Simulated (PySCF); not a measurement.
Continuum solvent and chemical shifts

Atoms are numbered as in `[SiH3:1][S:2][SiH2:3][CH:4]([SiH3:5])[SiH3:6]`; H(Xn) means a hydrogen on atom n.

GIAO PBE0/pcSseg-1 in PySCF 2.14.0 with density-fitted response routines on one PBE0-D3(BJ)/def2-SVP conformer, non-relativistic, equivalent nuclei averaged. Solvents enter as an IEF-PCM continuum (cyclohexane with ε = 2.0, acetonitrile with ε = 35.7) around the gas-phase geometry. Shifts are referred to TMS, CS2 computed in the same medium.

Gas phase, δ in ppm: Si3 -14.9, Si1 -49.6, Si5/Si6 -66.1, S2 -339.0, C4 -20.7, H(Si3) 4.73, H(Si1) 4.59, H(Si5)/H(Si6) 4.01, H(C4) -0.43. Dipole moment 0.85 D.

Question: How does each δ change in the continuum?

Answer: 
```
        atoms                           environment  Δδ, cyclohexane  Δδ, acetonitrile
          Si3           silicon bonded to C, S, 2 H             +0.3              +0.7
          Si1              silicon bonded to S, 3 H             +0.1              +0.2
      Si5/Si6              silicon bonded to C, 3 H             +0.1              +0.3
           S2                 sulfur bonded to 2 Si             -2.0              -5.4
           C4                 sp3 CH bonded to 3 Si             +0.3              +0.9
       H(Si3)  hydrogen on a silicon bonded to C, S             0.00             +0.02
       H(Si1)     hydrogen on a silicon bonded to S             0.00             +0.01
H(Si5)/H(Si6)     hydrogen on a silicon bonded to C            -0.02             -0.07
        H(C4)  hydrogen on an sp3 CH bonded to 3 Si            +0.17             +0.47
```

Changes are relative to the gas phase. The dipole moment becomes 1.01 D in cyclohexane, 1.34 D in acetonitrile.

Question: Which of the listed nuclei move most (in ppm), and what does the model miss?

Answer: S2 (sulfur bonded to 2 Si, -5.4 ppm) in acetonitrile. A continuum only polarises the solute; specific hydrogen bonds, the anisotropy of aromatic solvents and changes of geometry or conformer are outside it.

Time and hardware: 3 timed runs behind this (PBE0/pcSseg-1 NMR shielding; inputs of 18 atoms) needed 28 to 43 s of wall time each, on one thread of Arm Neoverse V1. The hosts were shared, so the times are rough.
